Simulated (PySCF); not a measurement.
A PySCF script (with the pyscf-properties extension) for the NMR shieldings of `C=C[C@]12CC[C@](CC)(C1)C2`, C10H16, on a GFN2-xTB geometry:

```python
import basis_set_exchange as bse
import numpy as np
from pyscf import gto, dft
from pyscf.prop import nmr

atoms = """
C     3.162979    1.366473    0.654377
C     2.554222    0.860084   -0.403054
C     1.214811    0.230222   -0.376822
C     1.139175   -1.268202   -0.719083
C    -0.386163   -1.472326   -0.600138
C    -0.799810   -0.041816   -0.229362
C    -2.268169    0.262408   -0.023251
C    -2.849101   -0.444784    1.197115
C     0.045130    0.775911   -1.225666
C     0.261710    0.314842    0.829702
H     2.704226    1.349560    1.628796
H     4.140699    1.813711    0.594382
H     3.031397    0.879702   -1.375626
H     1.702375   -1.871331   -0.007153
H     1.516171   -1.473626   -1.720800
H    -0.839898   -1.795287   -1.537092
H    -0.644526   -2.191485    0.175595
H    -2.387751    1.342175    0.099099
H    -2.822032   -0.031790   -0.918816
H    -3.885274   -0.150856    1.347429
H    -2.285707   -0.183118    2.089506
H    -2.815584   -1.523945    1.071949
H    -0.089464    1.849872   -1.121307
H     0.006521    0.489857   -2.274988
H     0.152575    1.325550    1.214776
H     0.420444   -0.389188    1.643708
"""
names = dict.fromkeys(["C", "H"], "pcSseg-1")
basis = {el: gto.basis.parse(bse.get_basis(n, elements=[el], fmt="nwchem")) for el, n in names.items()}
mol = gto.M(atom=atoms, basis=basis, charge=0, verbose=0)
mf = dft.RKS(mol, xc="PBE0")
mf.grids.level = 2
mf.grids.alignment = dft.numint.BLKSIZE   # the property module wants whole blocks of grid points
mf.conv_tol = 1e-9
mf.kernel()

calc = nmr.RKS(mf)   # GIAO
C = mf.mo_coeff
Co = C[:, mf.mo_occ > 0]
resp = mf.gen_response(singlet=True, hermi=2)
def vind(x):   # induced exchange potential for any number of trial vectors
    d = np.einsum("pi,xij,qj->xpq", C, 2 * x.reshape(-1, C.shape[1], Co.shape[1]), Co, optimize=True)
    return np.einsum("xpq,pi,qj->xij", resp(d - d.transpose(0, 2, 1)), C, Co, optimize=True).ravel()
mo1, _ = nmr.rhf.solve_mo1(calc, with_cphf=vind)
sigma = calc.kernel(mo1)
for i, s in enumerate(sigma):   # ppm
    print("%2d %-2s %9.2f" % (i, mol.atom_pure_symbol(i), np.trace(s) / 3))
```

Q: What does it print?

A: 
```
 0 C      68.32
 1 C      35.64
 2 C     133.72
 3 C     148.45
 4 C     153.47
 5 C     137.33
 6 C     155.08
 7 C     175.73
 8 C     136.18
 9 C     145.46
10 H      26.42
11 H      26.45
12 H      25.23
13 H      30.17
14 H      29.94
15 H      30.40
16 H      29.87
17 H      30.12
18 H      30.06
19 H      30.67
20 H      30.85
21 H      30.70
22 H      30.68
23 H      30.52
24 H      30.66
25 H      30.56
```

These numbers come from an equivalent density-fitted implementation of the same equations, which agrees with the script to about 0.01 ppm for H and up to a few tenths of a ppm for heavy atoms, so last digits may differ.

Q: Turn these shieldings into chemical shifts. δ = σ(ref) − σ, references computed at the same level: 13C (σ = 186.93 ppm), 1H (σ = 31.72 ppm) against TMS.

A: Averaging equivalent atoms: C 1: 151.3; C 0: 118.6; C 2: 53.2; C 5: 49.6; C 8/9: 46.1; C 3: 38.5; C 4: 33.5; C 6: 31.8; C 7: 11.2; H 12: 6.49; H 10: 5.30; H 11: 5.27; H 13/14: 1.66; H 17/18: 1.63; H 15/16: 1.58; H 23/25: 1.18; H 22/24: 1.05; H 19/20/21: 0.98 ppm. 

Size and cost of the density-fitted run: 250 basis functions, 2.2 min wall time on 1 thread of an Arm Neoverse N1, shared host; peak memory 1.1 GiB.
